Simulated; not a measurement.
Results of a calculation; reference values are marked as such.
Valence configurations of Fm (all share [Rn]). Level of theory: non-relativistic Kohn-Sham, PBE, spin-polarised, spherical densities, point nucleus; open shells are filled with parallel spins first (spin-orbit coupling, left out, can overturn this in heavy ions); relativity is left out, which matters for an element this heavy (a radial shooting solver on a logarithmic mesh with Libxc functionals). Energies are relative to 5f12 7s2; eigenvalues in eV for spin up.

| valence | E (eV) | moment (Bohr magnetons) | e(5f) | e(6d) | e(7p) | e(7s) |
|---|---|---|---|---|---|---|
| 5f12 7s2 | 0.000 | 2 | -14.596 | - | - | -3.364 |
| 5f11.5 7s2 7p0.5 | 6.901 | 3 | -19.143 | - | -1.968 | -4.284 |
| 5f11.5 6d0.5 7s1.5 7p0.5 | 6.844 | 4 | -17.986 | -3.550 | -1.868 | -4.092 |
| 5f11 6d1 7s2 | 12.806 | 4 | -20.300 | -3.764 | - | -3.826 |
| 5f12 7s1 7p1 | 1.571 | 4 | -15.553 | - | -2.085 | -4.222 |
| 5f12.5 7s1.5 | -4.288 | 2 | -10.662 | - | - | -2.915 |
| 5f10 6d2 7s2 | 29.016 | 6 | -25.840 | -5.078 | - | -4.130 |
| 5f11 6d1 7s1 7p1 | 14.349 | 6 | -21.172 | -4.646 | -2.200 | -4.649 |
| 5f12 6d1 7s1 | 0.821 | 4 | -12.790 | -1.615 | - | -3.109 |
| 5f11 7s2 7p1 | 15.611 | 4 | -23.701 | - | -2.511 | -5.126 |

NIST lists [Rn] 5f12 7s2 as the ground configuration; this level of theory puts 5f12.5 7s1.5 lower, by 4.288 eV. The energies are those of spherical high-spin densities, not of single terms. Relativity is left out, which favours d and f over s occupation in heavy atoms.

Cost: 10 timed runs behind this needed 0.32 to 0.36 s of wall time each (median 0.34 s), on one thread (processor not recorded).
